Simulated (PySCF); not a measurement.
**TDDFT excited states: C2H6BF3Se**

Species: B(SeMe2)F3, C2H6BF3Se.
SMILES: `C[Se](C)->B(F)(F)F`

The calculation used TDDFT CAM-B3LYP/def2-SVPD, vertical, gas phase, core orbitals frozen in the response (PySCF). Isolated species at its PBE0-D3(BJ)/def2-SVP geometry, gas phase. The CAM-B3LYP/def2-SVPD calculation is non-relativistic and has no spin–orbit coupling, an omission that weighs most on selenium.

```csv
state,E (eV),λ (nm),ν̃ (cm⁻¹),f,"main configurations (H = HOMO, L = LUMO)"
S1,5.94,208.9,47870,0.0027,"H→L (87%), H→L+5 (10%)"
S2,6.86,180.6,55360,0.025,"H→L+2 (56%), H→L+1 (30%), H→L+4 (9%)"
S3,7.00,177.2,56450,0.073,"H→L+1 (67%), H→L+2 (26%)"
S4,8.09,153.3,65230,0.073,"H→L+3 (76%), H→L+4 (12%), H→L+2 (9%)"
S5,8.23,150.7,66360,0.081,"H-1→L (71%), H→L+5 (12%)"
S6,8.25,150.3,66550,0.033,"H→L+4 (62%), H→L+3 (14%), H→L+6 (12%)"
S7,8.31,149.2,67030,0.031,"H→L+5 (72%), H-1→L (12%), H→L (10%)"
S8,8.59,144.3,69300,0.074,"H-1→L+2 (40%), H-1→L+1 (37%), H-1→L+4 (10%)"
S9,8.70,142.6,70140,0.218,"H→L+6 (73%), H→L+4 (11%), H→L+8 (8%)"
S10,8.90,139.4,71760,0.020,"H-1→L+1 (56%), H-1→L+2 (34%)"
```

Triplets (Tamm–Dancoff): T1 5.46 eV, H→L (81%), H→L+5 (14%); T2 5.86 eV, H→L+2 (35%), H→L+1 (29%), H→L+4 (26%); T3 6.79 eV, H→L+1 (49%), H→L+2 (36%); T4 7.00 eV, H-1→L (75%), H-1→L+5 (16%).

The lowest singlet comes at 209 nm (573 kJ/mol) in the ultraviolet; it is very weak; its leading configuration is HOMO→LUMO (87%). The strongest level in the table is S9 at 8.70 eV (143 nm, f = 0.218). Löwdin shares by element: HOMO selenium 58%, carbon 14%, boron 6% (atoms not listed hold the other 22%); LUMO selenium 61%, carbon 18% (atoms not listed hold the other 21%). The oscillator strengths of these states sum to 0.632; summed over the whole spectrum of an exact calculation they would give the number of electrons, 84 (Thomas–Reiche–Kuhn). Orbital energies (eV): HOMO-3 -12.47, HOMO-2 -12.15, HOMO-1 -10.98, HOMO -9.09, LUMO 0.47, LUMO+1 0.63, LUMO+2 0.91. Of the 10 states listed, 9 reach f = 0.01 and none stays under 0.0005. No computed singlet lies in the visible range (380 to 750 nm); the lowest, at 209 nm, stands 2.67 eV above its violet end (3.26 eV). Singlets were solved by full linear response, triplets in the Tamm–Dancoff approximation.

On one thread of an Arm Neoverse V1, shared host with 32 logical CPUs at a one-minute load of 15, this took 59 s of wall time (with the writing of density and orbital grids) and 1.1 GiB of memory at its peak.
